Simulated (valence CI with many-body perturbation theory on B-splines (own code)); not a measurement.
Isoelectronic trend, 6 electrons, N+ to Cn106+

Computed by valence CI with perturbative core correlation (CI+MBPT): four valence electrons over a frozen Dirac-Fock core [He], a basis of 11 s, 11 p, 9 d, 7 f, 5 g, 2 h, 1 i functions for each j, with the one-electron correlation potential Σ1, the two-electron term Σ2, the three-electron term Σ3, Breit, model QED; selected CI, second order for the rest, scaled by the run's own slope (own B-spline code, finite nucleus). Basis and details of the method differ along the sequence, and some ions are missing.

Excitation energies in eV above the lowest level of each ion. Labels name the leading LS component, so a column can jump where levels mix; a blank means that no level of the computed list carries the label, and where several do, the lowest of them is shown. The ionisation energies from NIST are mostly theoretical or semi-empirical. By estimate, excited configurations hold to about 0.1 % in light ions and 0.5 % in heavy ones, terms of the ground configuration to 0.5 to 2 %, and small fine-structure intervals to 10 cm⁻¹ or more; near the neutral end and where shells cross, configurations can be misplaced by 0.1 to 0.6 eV.

| Ion | Lowest level | IE (eV) | IE, NIST (eV) | 2s2 2p2 1D_2 | 2s2 2p2 3P_2 | 2s 2p3 3D°_1 | 2s 2p3 3P°_2 | 2s 2p3 5S°_2 | 2s 2p3 3D°_3 | 2s 2p3 3S°_1 |
| --- | --- | --- | --- | --- | --- | --- | --- | --- | --- | --- |
| N+ | 2s2 2p2 3P_0 | 29.592 | 29.6013 | 1.907 | 0.01639 | 11.44 | 13.55 | 5.788 | 11.44 | 19.25 |
| P9+ | 2s2 2p2 3P_0 | 424.56 | 424.4 ± 0.09 | 7.414 | 1.119 | 40.10 | 47.15 | 20.77 | 40.08 | 60.86 |
| Ti16+ | 2s2 2p2 3P_0 | 1131.3 | 1130.2 ± 0.5 | 17.45 | 6.911 | 71.94 | 85.18 | 41.37 | 72.76 | 104.0 |
| Cu23+ | 2s2 2p2 3P_0 | 2182.5 | 2179.4 ± 1.5 | 46.32 | 23.36 | 118.8 | 148.3 | 79.67 | 126.3 | 165.7 |
| Kr30+ | 2s2 2p2 3P_0 | 3590.4 | 3584 ± 4 | 59.33 | 115.9 | 189.8 |  | 145.7 | 221.2 | 266.8 |
| Ru38+ | 2s2 2p2 3P_0 | 5656.5 | 5647 ± 6 | 141.9 | 280.0 | 315.2 | 576.8 | 265.0 | 415.5 |  |
| Sb45+ | 2s2 2p2 3P_0 | 7888 | 7887 ± 4 | 270.8 | 538.0 | 483.8 | 426.4 |  | 701.8 | 749.4 |
| Ce52+ | 2s2 2p2 3P_0 | 10544 | 10542 ± 4 | 477.6 | 953.0 | 733.6 | 667.8 | 1110 | 1147 | 1205 |
| Tb59+ | 2s2 2p2 3P_0 | 13660 | 13658 ± 7 | 793.9 | 1588 | 1097 | 1022 | 1775 | 1816 | 1885 |
| Hf66+ | 2s2 2p2 3P_0 | 17283 | 17280 ± 40 | 1261 | 2527 | 1617 | 1532 | 2747 | 2791 | 2873 |
| Au73+ | 2s2 2p2 3P_0 | 21474 | 21470 ± 90 | 1934 | 3879 |  | 2253 | 4139 | 4184 | 4280 |
| Fr81+ | 2s2 2p2 3P_0 | 27066 | 27060 ± 160 | 3052 | 6127 |  | 3434 | 6436 | 6482 | 6597 |
| Cf92+ | 2s2 2p2 3P_0 | 36468 | 36500 ± 400 | 5494 | 11040 |  | 5972 | 11420 | 11460 | 11610 |
| Db99+ | 2s2 2p2 3P_0 | 43778 | 43800 ± 500 | 7871 | 15820 |  | 8400 | 16230 | 16270 | 16440 |
| Cn106+ | 2s2 2p2 3P_0 | 52471 |  | 11230 | 22580 |  | 11760 | 22970 | 23010 | 23200 |

Task: Does the computed ground configuration or its J change in this range?

Result: No, it stays 2s2 2p2 with J = 0; its leading component is 96 % 3P at the start and 67 % 3P at the end, where the leading jj configuration holds 100 %.

Shares of the ionisation energy in eV, for some of the ions:

| Ion | Σ1 | Σ2 | Σ3 | Breit | QED |
| --- | --- | --- | --- | --- | --- |
| N+ | 0.0949 | -0.0154 | -0.0119 | -0.00234 | 0.000652 |
| Ti16+ | 0.284 | -0.0166 | -0.0646 | -0.545 | 0.0221 |
| Kr30+ | 0.345 | -0.0370 | -0.0761 | -3.35 | 0.112 |
| Sb45+ | 0.401 | -0.0438 | -0.0915 | -11.0 | 0.240 |
| Tb59+ | 0.477 | -0.0352 | -0.118 | -25.3 | 0.103 |
| Au73+ | 0.590 | -0.00930 | -0.164 | -50.5 | -1.05 |
| Cf92+ | 0.872 | 0.0860 | -0.304 | -116 | -8.04 |
| Cn106+ | 1.35 | 0.296 | -0.575 | -210 | -24.7 |

Cost: 15 timed runs behind this took 2.6 to 9.4 min of wall time each (median 3.6 min), on one thread of various AMD EPYC, Arm Neoverse and Intel Xeon processors. The hosts were shared with other jobs, which can slow a run.
